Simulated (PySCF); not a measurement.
rhenium atom (Re), sextet (core potentials on Re).

PySCF was given this input:
```python
from pyscf import gto, scf, dft

mol = gto.Mole()
mol.atom = '''
    Re    0.000000    0.000000    0.000000
'''
mol.basis = 'def2-svp'
mol.ecp = {'Re': 'def2-svp'}
mol.charge = 0
mol.spin = 5
mol.verbose = 4
mol.build()

mf = dft.UKS(mol)
mf.xc = 'm062x'
mf.kernel()
mf.analyze()
```

### Question
Predict the total energy from M062X/def2-SVP run with PySCF.

### Answer
-78.0743 Eh

### Question
What is the computed HOMO energy (M062X/def2-SVP)?

### Answer
-5.94 eV

### Question
What <S^2> does M062X/def2-SVP give?

### Answer
8.783

These values belong to the state on which the SCF converged, which isn't shown to be the lowest.
